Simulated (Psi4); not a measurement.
Psi4 was given this input:
```
memory 2 GB

molecule {
1 2
Cl    2.20688064    0.17640108    0.00158265
C     0.53172119    0.04250171    0.00038132
C    -0.27056483    1.21287148    0.01969922
C    -1.63817026    1.09348924    0.01855623
C    -2.23462371   -0.17861865   -0.00160255
C    -1.44364157   -1.33982559   -0.02076634
C    -0.07443687   -1.24044826   -0.01994663
H     0.20377804    2.18263677    0.03505563
H    -2.26037648    1.97597304    0.03313219
H    -3.31228370   -0.26475850   -0.00237539
H    -1.91774387   -2.30993987   -0.03612851
H     0.54795142   -2.12254930   -0.03451653
}

set {
  basis sto-3g
  reference uks
}

energy('blyp')
print_variables()
```

What does this run give for the nuclear repulsion energy, <S^2>, total energy?


| Quantity | Value |
|---|---|
| nuclear repulsion energy | 317.2092 Eh |
| <S^2> | 0.754 |
| total energy | -683.5364 Eh |

These values belong to the state on which the SCF converged, which isn't shown to be the lowest.
